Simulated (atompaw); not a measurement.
## Logarithmic derivatives: W, PAW (atompaw)

| Item | Value |
| --- | --- |
| Element | tungsten |
| Generator | atompaw 4.2.0.5 |
| Type | PAW |
| Functional | LDA (PW92) |
| Relativity | scalar-relativistic |
| Frozen core | [Kr] 4d10 4f14 |
| Valence charge | 14 |
| Reference configuration | 5s2 5p6 5d4.5 6s1.5 6p0 |
| Partial waves | 5s (bound): rc 1.60 bohr; 6s (bound): rc 1.50 bohr; 5p (bound): rc 1.80 bohr; 6p (bound, empty): rc 2.45 bohr; 5d (bound): rc 3.00 bohr; 5d channel at 0.1 Ry: rc 3.00 bohr |
| Local potential | bessel scheme, radius 2.40 bohr |
| Core correction | smooth core density matched at 2.25 bohr |
| Augmentation charge | besselshape compensation charge, radius 2.60 bohr; PAW radius 3.00 bohr; waves and projectors: custom polynom2 7 10 vanderbiltortho |

The phase is arctan(r·u′/u) with u = r·R(r), unwrapped; energies in Ry, scanned from -8 to 5 Ry. A pole is an energy at which the radial function vanishes at the test radius. The pseudo phase is shifted by a multiple of π to meet the all-electron one at the reference energy, and phase errors are pseudo minus all-electron; the curves can meet again beyond the range given. Levels narrower than the energy grid can be missing from the lists of poles. n/a: not evaluated, since a narrow level or a reset projector energy made the automatic matching unsafe.

```tsv
channel	radius (bohr)	reference energy (Ry)	poles, all-electron	poles, pseudo	unbroken range about the reference energy with phases within 0.05 rad	phase error 1 Ry above the reference energy (rad)
s	3.01	-0.41	1.05	1.04	n/a	n/a
p	3.01	-0.10	-3.09, 2.34	-3.09, 2.33	below 4.9	-0.001
d	3.01	-0.30	0.05, 4.65	0.05	below 1.5	+0.001
```

Phases in the s channel:

| E (Ry) | all-electron | pseudo |
| --- | --- | --- |
| -8.00 | 1.446 | 1.446 |
| -7.76 | 1.444 | 1.444 |
| -7.52 | 1.442 | 1.442 |
| -7.28 | 1.439 | 1.439 |
| -7.04 | 1.437 | 1.437 |
| -6.80 | 1.434 | 1.434 |
| -6.56 | 1.431 | 1.431 |
| -6.32 | 1.427 | 1.427 |
| -6.08 | 1.423 | 1.423 |
| -5.84 | 1.409 | 1.409 |
| -5.60 | -1.716 | -1.716 |
| -5.36 | -1.724 | -1.724 |
| -5.12 | -1.730 | -1.730 |
| -4.88 | -1.735 | -1.735 |
| -4.64 | -1.740 | -1.740 |
| -4.40 | -1.746 | -1.746 |
| -4.16 | -1.753 | -1.753 |
| -3.92 | -1.760 | -1.760 |
| -3.68 | -1.768 | -1.768 |
| -3.44 | -1.778 | -1.778 |
| -3.20 | -1.788 | -1.788 |
| -2.96 | -1.800 | -1.801 |
| -2.72 | -1.815 | -1.815 |
| -2.48 | -1.833 | -1.833 |
| -2.24 | -1.855 | -1.855 |
| -2.00 | -1.884 | -1.884 |
| -1.76 | -1.922 | -1.922 |
| -1.52 | -1.976 | -1.976 |
| -1.28 | -2.058 | -2.059 |
| -1.04 | -2.200 | -2.200 |
| -0.80 | -2.482 | -2.482 |
| -0.56 | -3.091 | -3.091 |
| -0.32 | -3.853 | -3.853 |
| -0.08 | -4.264 | -4.264 |
| 0.16 | -4.458 | -4.458 |
| 0.40 | -4.566 | -4.566 |
| 0.64 | -4.635 | -4.635 |
| 0.88 | -4.684 | -4.685 |
| 1.12 | -4.723 | -4.724 |
| 1.36 | -4.756 | -4.757 |
| 1.60 | -4.786 | -4.787 |
| 1.84 | -4.815 | -4.816 |
| 2.08 | -4.845 | -4.847 |
| 2.32 | -4.877 | -4.880 |
| 2.56 | -4.915 | -4.919 |
| 2.80 | -4.962 | -4.969 |
| 3.04 | -5.025 | -5.036 |
| 3.28 | -5.117 | -5.138 |
| 3.52 | -5.268 | -5.312 |
| 3.76 | -5.550 | -5.653 |
| 4.00 | -6.099 | -6.300 |
| 4.24 | -6.787 | -6.954 |
| 4.48 | -7.208 | -7.301 |
| 4.72 | -7.420 | -7.476 |
| 4.96 | -7.538 | -7.578 |

Run time: the atompaw run behind this took 20 s on one thread (processor not recorded).
